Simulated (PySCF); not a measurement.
**The 20-electron isoelectronic series, spin-free X2C**

Calculated with PySCF 2.14 from differences of total energies of unrestricted determinants, without spin-orbit coupling. Each ion has its own even-tempered basis scaled to its charge (17s13p7d4f3g for the first); frozen: [Ne]. Ionisation energies in eV.

```
  ion  configuration     UHF     LDA     PBE    PBE0  r2SCAN  MP2 (outer shells)  NIST (with spin-orbit, Breit and QED)
Pb⁶²⁺  [Ar] 3d2 (3F)  6702.2  6699.2  6701.0  6701.7  6704.0              6701.8                          6767 ± 15 (t)
Bi⁶³⁺  [Ar] 3d2 (3F)  6908.6  6905.6  6907.4  6908.1  6910.4              6908.2                          6977 ± 19 (t)
Po⁶⁴⁺  [Ar] 3d2 (3F)  7118.3  7115.1  7117.0  7117.7  7120.1              7117.9                          7191 ± 24 (t)
At⁶⁵⁺  [Ar] 3d2 (3F)  7331.1  7327.9  7329.8  7330.5  7332.9              7330.7                          7410 ± 30 (t)
Rn⁶⁶⁺  [Ar] 3d2 (3F)  7547.0  7543.7  7545.7  7546.4  7548.8              7546.6                          7630 ± 40 (t)
Fr⁶⁷⁺  [Ar] 3d2 (3F)  7766.3  7762.9  7764.9  7765.6  7768.1              7765.9                          7850 ± 40 (t)
Ra⁶⁸⁺  [Ar] 3d2 (3F)  7988.8  7985.3  7987.4  7988.1  7990.6              7988.4                          8080 ± 50 (t)
Th⁷⁰⁺  [Ar] 3d2 (3F)  8443.5  8439.8  8442.0  8442.7  8445.3              8443.1                          8550 ± 60 (t)
Pa⁷¹⁺  [Ar] 3d2 (3F)  8675.6  8671.8  8674.0  8674.8  8677.4              8675.2                          8780 ± 60 (t)
```

(1) Interpolate the row of Ac⁶⁹⁺.

Each ion has its own basis, so a series isn't perfectly smooth.

NIST values marked (s) are semi-empirical, (t) theoretical. Open shells are high-spin determinants of the terms that Hund's rules give.

Spin-orbit coupling of the open shells is absent from the calculated values and included in NIST's; it grows fast with Z.

Results:

(1) configuration [Ar] 3d2 (3F); UHF 8214.5; LDA 8211.0; PBE 8213.0; PBE0 8213.8; r2SCAN 8216.3; MP2 (outer shells) 8214.2; NIST (with spin-orbit, Breit and QED) 8310 ± 50 (t).
